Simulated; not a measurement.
The multiplicity was assumed; other spin states weren't computed. def2 core potentials replace the inner electrons of Ru.

B3LYP has the VWN-RPA correlation part, as in Gaussian. 

# C4H34N12Ru2 (charge +5) as the isolated pyrazine-bridged ion [(NH3)5Ru(pyrazine)Ru(NH3)5]5+ (multiplicity 2)

Method: B3LYP-D3(BJ)/def2-SVP // PBE-D3(BJ)/def2-SVP.

```yaml
highest_occupied_spin_orbital: -20.43 eV
total_energy: -1017.5876 Ha
cost: about 11 core-minutes (a rough figure)
```

Bond lengths (Å): N1–C3 1.376, N1–C5 1.375, N1–Ru11 2.095, N2–C4 1.375, N2–C6 1.376, N2–Ru32 2.095, C3–C4 1.396, C3–H7 1.100, C4–H8 1.100, C5–C6 1.396, C5–H9 1.100, C6–H10 1.100, Ru11–N12 2.168, Ru11–N16 2.161, Ru11–N20 2.159, Ru11–N24 2.161, Ru11–N28 2.160, N12–H13 1.038, N12–H14 1.038, N12–H15 1.038, N16–H17 1.037, N16–H18 1.035, N16–H19 1.038, N20–H21 1.036, N20–H22 1.037, N20–H23 1.038, N24–H25 1.038, N24–H26 1.035, N24–H27 1.037, N28–H29 1.035, N28–H30 1.038, N28–H31 1.037, Ru32–N33 2.168, Ru32–N37 2.160, Ru32–N41 2.161, Ru32–N45 2.160, Ru32–N49 2.161, N33–H34 1.038, N33–H35 1.038, N33–H36 1.038, N37–H38 1.037, N37–H39 1.038, N37–H40 1.035, N41–H42 1.037, N41–H43 1.035, N41–H44 1.038, N45–H46 1.038, N45–H47 1.037, N45–H48 1.036, N49–H50 1.038, N49–H51 1.035, N49–H52 1.037. Bond angles (°): C3–N1–C5 112.9, C3–N1–Ru11 123.6, C5–N1–Ru11 123.5, C4–N2–C6 112.9, C4–N2–Ru32 123.5, C6–N2–Ru32 123.6, N1–C3–C4 123.6, N1–C3–H7 118.1, C4–C3–H7 118.4, N2–C4–C3 123.5, N2–C4–H8 118.1, C3–C4–H8 118.4, N1–C5–C6 123.5, N1–C5–H9 118.1, C6–C5–H9 118.4, N2–C6–C5 123.6, N2–C6–H10 118.1, C5–C6–H10 118.4, N1–Ru11–N12 179.7, N1–Ru11–N16 92.5, N1–Ru11–N20 92.9, N1–Ru11–N24 92.3, N1–Ru11–N28 92.6, N12–Ru11–N16 87.7, N12–Ru11–N20 87.0, N12–Ru11–N24 87.8, N12–Ru11–N28 87.2, N16–Ru11–N20 89.6, N16–Ru11–N24 90.2, N16–Ru11–N28 174.9, N20–Ru11–N24 174.9, N20–Ru11–N28 90.3, N24–Ru11–N28 89.5, Ru11–N12–H13 115.4, Ru11–N12–H14 114.7, Ru11–N12–H15 115.0, H13–N12–H14 103.6, H13–N12–H15 103.9, H14–N12–H15 102.6, Ru11–N16–H17 115.7, Ru11–N16–H18 115.1, Ru11–N16–H19 113.9, H17–N16–H18 104.3, H17–N16–H19 103.3, H18–N16–H19 103.0, Ru11–N20–H21 115.0, Ru11–N20–H22 116.1, Ru11–N20–H23 113.4, H21–N20–H22 104.4, H21–N20–H23 103.2, H22–N20–H23 103.2, Ru11–N24–H25 114.0, Ru11–N24–H26 115.1, Ru11–N24–H27 115.5, H25–N24–H26 103.0, H25–N24–H27 103.2, H26–N24–H27 104.4, Ru11–N28–H29 115.2, Ru11–N28–H30 113.4, Ru11–N28–H31 116.0, H29–N28–H30 103.3, H29–N28–H31 104.5, H30–N28–H31 103.0, N2–Ru32–N33 179.8, N2–Ru32–N37 92.6, N2–Ru32–N41 92.3, N2–Ru32–N45 92.8, N2–Ru32–N49 92.5, N33–Ru32–N37 87.2, N33–Ru32–N41 87.8, N33–Ru32–N45 87.0, N33–Ru32–N49 87.7, N37–Ru32–N41 89.5, N37–Ru32–N45 90.3, N37–Ru32–N49 174.9, N41–Ru32–N45 174.9, N41–Ru32–N49 90.2, N45–Ru32–N49 89.6, Ru32–N33–H34 115.4, Ru32–N33–H35 115.0, Ru32–N33–H36 114.8, H34–N33–H35 103.9, H34–N33–H36 103.6, H35–N33–H36 102.6, Ru32–N37–H38 116.0, Ru32–N37–H39 113.4, Ru32–N37–H40 115.1, H38–N37–H39 103.0, H38–N37–H40 104.5, H39–N37–H40 103.3, Ru32–N41–H42 115.6, Ru32–N41–H43 115.1, Ru32–N41–H44 113.9, H42–N41–H43 104.4, H42–N41–H44 103.2, H43–N41–H44 103.0, Ru32–N45–H46 113.4, Ru32–N45–H47 116.1, Ru32–N45–H48 115.0, H46–N45–H47 103.1, H46–N45–H48 103.2, H47–N45–H48 104.4, Ru32–N49–H50 113.9, Ru32–N49–H51 115.1, Ru32–N49–H52 115.7, H50–N49–H51 103.0, H50–N49–H52 103.3, H51–N49–H52 104.3.
Charge +5, spin multiplicity 2.
